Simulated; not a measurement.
`C=NC(=N)[TeH]` + `OCF` → `OC(F)[TeH]` + `C=NC=N`  (formal exchange of groups at a Te–C bond)

Program: an electronic-structure code. Geometries: PBE0-D4/def2-TZVP. ΔE: electronic, gas phase. CBS: MP2 limit from def2 TZ/QZ plus the TZ coupled-cluster correction, frozen cores. DFT in def2-TZVPP. B3LYP here is the variant with VWN-RPA as its local correlation; programs differ in this. HSE06 is defined as in plane-wave codes. Elements past krypton have def2 core potentials. For Te outer-core shells are correlated without core-valence functions, which leaves a few kJ/mol of doubt a bond. Each species was taken in one conformer, which may not be the lowest.

```
             level  ΔE (kJ/mol)  difference from CCSD(T)/CBS
           BLYP-D4         16.8                          1.9
        r2SCANh-D4         14.3                         -0.6
        r2SCAN0-D4         14.4                         -0.5
          HSE06-D4         15.1                          0.2
          PBE-QIDH         17.4                          2.5
               PBE         11.9                         -3.0
            revPBE         12.1                         -2.8
              BLYP         10.4                         -4.5
             B3LYP         11.0                         -3.9
           r2SCAN0         13.2                         -1.7
             HSE06         12.1                         -2.8
             BHLYP         11.2                         -3.7
     CCSD/def2-SVP          9.7                         -5.2
   CCSD/def2-TZVPP         14.6                         -0.3
CCSD(T)/def2-TZVPP         14.7                         -0.2
    MP2/def2-QZVPP         24.0                          9.1
       CCSD(T)/CBS         14.9                            0
```

Largest T1 diagnostic among the species: 0.014.

At CCSD(T), def2-SVP lies −5.3 kJ/mol from the extrapolated value and def2-TZVPP −0.2 kJ/mol. The D4 term adds +5.4 kJ/mol with B3LYP and +3.1 kJ/mol with PBE0; it sums over pairs of atoms, weighted by their polarisabilities, and B3LYP, whose exchange is more repulsive, gets the larger term.

CCSD(T)/CBS has its own doubt, a few kJ/mol and more with outer-core shells, so smaller differences from it don't rank the levels.

Wall-clock times of runs on species here (6 to 9 atoms): HSE06-D4/def2-TZVPP single point, 1 s on 2 threads; PBE0-D4/def2-TZVPP single point (4 runs), 0.9 to 2.5 s each on 2 to 4 threads; r2SCAN0-D4/def2-TZVPP single point (4 runs), 1.4 to 3.8 s each on 2 to 4 threads; r2SCANh-D4/def2-TZVPP single point (4 runs), 1.5 to 4.3 s each on 2 to 4 threads; PBE0-D4/def2-TZVP relaxation (4 runs), 6.5 s to 1.8 min each on 2 to 4 threads; PBE0-D4/def2-TZVP vibrational analysis (4 runs), 24 s to 1.8 min each on 2 to 4 threads. They ran on AMD EPYC 9R14 or Arm Neoverse V2 (where recorded). Some hosts were shared, so the times are rough. The program was a development build.
